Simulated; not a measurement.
Reactions of C2H8BFSi (`BC[SiH](C)F`).

Calculated with an electronic-structure code (gas phase, PBE0-D4/def2-TZVP geometries, no zero-point term in ΔE). CCSD(T)/CBS is the MP2 limit (def2-TZVPP, def2-QZVPP) plus CCSD(T) − MP2 in def2-TZVPP, frozen cores. This one scheme is used for every species. Functionals use def2-TZVPP. Elements past krypton have def2 core potentials. For Ga, Ge, In outer-core shells are correlated without core-valence functions, which leaves a few kJ/mol of doubt a bond. Scalar relativity is left out up to krypton. Each species was taken in one conformer, which may not be the lowest.

```tsv
reaction	ωB97M-V (kcal/mol)	CCSD(T)/CBS(def2) (kcal/mol)
`BC[SiH](C)F` + `BO` → `BO[SiH](C)F` + `BC`	-20.1	-20.6
`BC[SiH](C)F` + `NN` → `CNN` + `BC[SiH2]F`	18.7	18.3
`BC[SiH](C)F` + `[OH][AlH][CH2]F` → `B[CH2][AlH][OH]` + `C[SiH](F)CF`	-5.5	-5.6
`BC[SiH](C)F` + `[SH][InH2]` → `C[S][InH2]` + `BC[SiH2]F`	18.9	17.7
`BC[SiH](C)F` + `[CH3][GaH][F]` → `B[CH2][Ga]([CH3])[F]` + `C[SiH2]F`	-0.2	-2.4
`BC[SiH](C)F` + `N#CO` → `BCOC#N` + `C[SiH2]F`	25.2	25.4
`BC[SiH](C)F` + H₂O → `C[SiH](F)CO` + BH₃	34.0	35.3
`BC[SiH](C)F` + `CC(Cl)CCl` → `BC[SiH](F)Cl` + `CC(C)CCl`	-26.8	-27.1
`BC[SiH](C)F` + `N[SiH3]` → `C[SiH](F)N[SiH3]` + `BC`	-14.2	-14.4
`BC[SiH](C)F` + `S[CH2][GeH2][Cl]` → `C[SiH](F)CS` + `B[CH2][GeH2][Cl]`	0.2	0.2
```

Largest T1 diagnostic: 0.014, for `[SH][InH2]`.

Wall times of runs on species here (3 to 14 atoms): PBE0-D4/def2-TZVPP single point (28 runs), 0.2 to 6 s each on 2 to 4 threads; CCSD(T)/def2-TZVPP single point (28 runs), 0.3 s to 6.5 min each on 2 to 4 threads, plus one NVIDIA H100 GPU for one of the runs. They ran on various AMD EPYC, Arm Neoverse and Intel Xeon processors (where recorded). Some hosts and some GPUs were shared with other jobs. The program was a development build.
